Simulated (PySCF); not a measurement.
Pu⁷⁶⁺: ionisation energy

Pu⁷⁶⁺ [Ar] (1S) → Pu⁷⁷⁺ [Ne] 3s2 3p5 (2P), as a difference of total energies. All numbers are calculated (PySCF 2.14, scalar relativity by spin-free X2C-1e, in an uncontracted even-tempered set (16 s from 27 bohr⁻², ratio 2.5; 13 p from 35 bohr⁻², ratio 2.5; 4 d from 140 bohr⁻², ratio 2.7; 4 f from 210 bohr⁻², ratio 2.7)). Correlated levels: outer shells: 1s2 frozen; virtual orbitals above 40 to 60 times the deepest correlated orbital energy dropped. The calculations carry no spin-orbit coupling.

```tsv
method	ionisation energy (eV)
UHF	10566.3
LDA	10565.4
PBE	10567.1
PBE0	10567.4
r2SCAN	10569.2
r2SCANh	10569.1
M06-2X	10568.7
MP2 (outer shells)	10567.6
SCS-MP2 (outer shells)	10567.4
```

A first-order spin-orbit estimate (lowest level to lowest level, LS coupling) adds -333.1 eV.

Breit and QED terms and the two-electron picture change are absent.

For comparison: 10230 ± 110 eV (theoretical estimate listed by NIST; NIST Atomic Spectra Database, ionization energies).
